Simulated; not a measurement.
Values are calculated unless marked as measured or tabulated.
Am II, 94 electrons, occupied as [Rn] 5f7 7f1 (not the ground configuration). Code: a radial shooting solver on a logarithmic mesh with Libxc functionals. Model: non-relativistic Kohn-Sham, BLYP, spin-polarised, spherical densities, point nucleus; open shells are filled with parallel spins first (spin-orbit coupling, left out, can overturn this in heavy ions); relativity is left out, which matters for an element this heavy.

Normalised radial functions P(r) = r R(r), r in bohr:

```
   r/bohr * 6s up (the largest magnitude, 0.952, reaches the edge; | marks zero)
 0.001858                             |*
 0.002233                             | *
 0.002663                             | *
 0.003201                             | *
 0.003817                             |  *
 0.004588                             |  *
 0.005471                             |  *
 0.006576                             |  *
 0.007842                             |  *
 0.009426                             |  *
  0.01124                             |  *
  0.01351                             | *
  0.01611                             |*
  0.01937                             *
  0.02309                            *|
  0.02754                          *  |
   0.0331                         *   |
  0.03947                        *    |
  0.04744                        *    |
  0.05657                         *   |
    0.068                           * |
  0.08108                             | *
  0.09746                             |    *
   0.1162                             |      *
   0.1397                             |      *
   0.1666                             |  *
   0.2002                          *  |
   0.2388                     *       |
    0.287                   *         |
   0.3422                       *     |
   0.4114                             | *
   0.4905                             |          *
   0.5896                             |              *
   0.7031                             |          *
   0.8451                             *
    1.008                *            |
    1.202      *                      |
    1.444  *                          |
    1.722    *                        |
     2.07          *                  |
    2.469                 *           |
    2.968                       *     |
    3.539                          *  |
    4.253                            *|
    5.072                             *
    6.097                             *
     7.27                             *
    8.738                             *
    10.42                             *
    12.53                             *
    14.94                             *
    17.95                             *
    21.41                             *
    25.73                             *
    30.68                             *
    36.88                             *
    43.98                             *
```

6s up: eigenvalue -46.484 eV, 5 radial nodes at r = 0.0202, 0.0744, 0.182, 0.392, 0.841 bohr, <r> = 1.62 bohr, 90 % of the charge inside 2.30 bohr.

Timing: the run behind this needed 0.72 s of wall time on one thread (processor not recorded).
